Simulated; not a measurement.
The numbers below are computed, except where a source is named.
All-electron atom: U4+ in [Rn] 5f2.

Code: a radial shooting solver on a logarithmic mesh with Libxc functionals. Model: scalar-relativistic Kohn-Sham, exchange-only LDA, spin-polarised, spherical densities, point nucleus; open shells are filled with parallel spins first (spin-orbit coupling, left out, can overturn this in heavy ions).

Energy parts (hartree):
| part | energy |
|---|---|
| total | -27952.9515 |
| kinetic | 32919.2908 |
| electron-nucleus | -70705.6761 |
| Hartree | 10280.5605 |
| exchange | -447.1267 |

Orbitals (lengths in bohr, moments of r in powers of bohr):
orbital  occ.  eigenvalue (hartree)      <r^2>      <r>
1s down     1             -4265.120  0.0002615  0.01364
1s up       1             -4265.120  0.0002615  0.01364
2s up       1             -798.5968   0.003909  0.05730
2s down     1             -798.5966   0.003909  0.05730
2p up       3             -663.4919   0.003498  0.05341
2p down     3             -663.4917   0.003498  0.05341
3s up       1             -202.6342    0.02505   0.1479
3s down     1             -202.6271    0.02505   0.1479
3p up       3             -165.1562    0.02688   0.1522
3p down     3             -165.1488    0.02688   0.1522
3d up       5             -132.7086    0.02238   0.1384
3d down     5             -132.7027    0.02237   0.1384
4s up       1             -52.61505     0.1157   0.3203
4s down     1             -52.60957     0.1157   0.3203
4p up       3             -40.37738     0.1353   0.3452
4p down     3             -40.37230     0.1353   0.3452
4d up       5             -28.09462     0.1477   0.3582
4d down     5             -28.08906     0.1476   0.3582
4f up       7             -15.06767     0.1473   0.3547
4f down     7             -15.05978     0.1473   0.3546
5s up       1             -12.77270     0.4964   0.6665
5s down     1             -12.74506     0.4954   0.6658
5p up       3              -8.97988     0.6326   0.7509
5p down     3              -8.94385     0.6309   0.7499
5d up       5              -5.00025     0.8807   0.8810
5d down     5              -4.95519     0.8781   0.8796
6s up       1              -3.06837      2.310    1.440
6s down     1              -3.01910      2.325    1.445
6p up       3              -2.10619      3.338    1.729
6p down     3              -2.06624      3.378    1.739
5f up       2              -1.43075      2.097    1.328
5f down     0              -1.38201      2.135    1.338

The highest occupied level is 5f up at -38.933 eV. For comparison, the ionisation energy in NIST's Atomic Spectra Database is 46 eV (theoretical). In exact Kohn-Sham theory the highest level is minus the ionisation energy, but local and semilocal functionals leave it too shallow, through self-interaction and a potential that decays too fast; potentials with the right tail come closer. Spin moment in Bohr magnetons: 2. The density falls to 0.001 e/bohr^3 at r = 3.44 bohr.

Run time: the calculation behind this took 0.54 s of wall time on one thread (processor not recorded).
